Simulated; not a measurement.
Results of a calculation; reference values are marked as such.
All-electron atom: Ca4+ in [He] 2s2 2p5.5 3s2 3p4 4s0.5 (fractional occupations, a model configuration). Level of theory: Dirac Kohn-Sham, PBE, spin-unpolarised, spherical densities, finite nucleus; open shells fill j = l - 1/2 first; Fermi nuclear charge, rms radius 3.4776 fm (a radial shooting solver on a logarithmic mesh with Libxc functionals).

X-ray form factor f0, the Fourier transform of the density (f0(0) = 16):

sin(theta)/lambda (1/angstrom)  f0 (electrons)
0.05                                    15.766
0.1                                     15.122
0.15                                    14.212
0.2                                     13.180
0.25                                    12.134
0.3                                     11.133
0.4                                      9.395
0.5                                      8.086
0.6                                      7.165
0.8                                      5.968
1                                        5.016
1.25                                     3.908
1.5                                      2.995
2                                        1.906

Time and hardware: the calculation behind this took 0.08 s of wall time on one thread (processor not recorded).
